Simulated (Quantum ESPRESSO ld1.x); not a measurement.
Question: The mean radii <r> (bohr) of the occupied orbitals of an atom or ion are listed with their occupations. All-electron calculation, Dirac Kohn-Sham, LDA (Slater exchange, VWN5 correlation), spin-unpolarised, spherical densities, point nucleus. Program: ld1.x of Quantum ESPRESSO 7.5.

orbital  occ.      <r>
1s1/2       2  0.01237
2s1/2       2  0.05078
2p1/2       2  0.04075
2p3/2       4  0.05162
3s1/2       2   0.1273
3p1/2       2   0.1185
3p3/2       4   0.1354
3d3/2       2   0.1151

Name the element and its charge. Open shells, if any, fill j = l - 1/2 first.

Answer: Z = 98, californium, charge +78: Cf78+ in [Ar] 3d2. The 1s radius gives Z: for a bare nucleus <r> = (2 gamma + 1)/(2Z) with gamma = sqrt(1 - (Z/c)^2), 0.01223 bohr for Z = 98, and screening makes it slightly larger (0.01237 here). The occupations add up to 20, and the charge is Z minus that.

The run behind this took 0.61 s of wall time on one thread (processor not recorded).
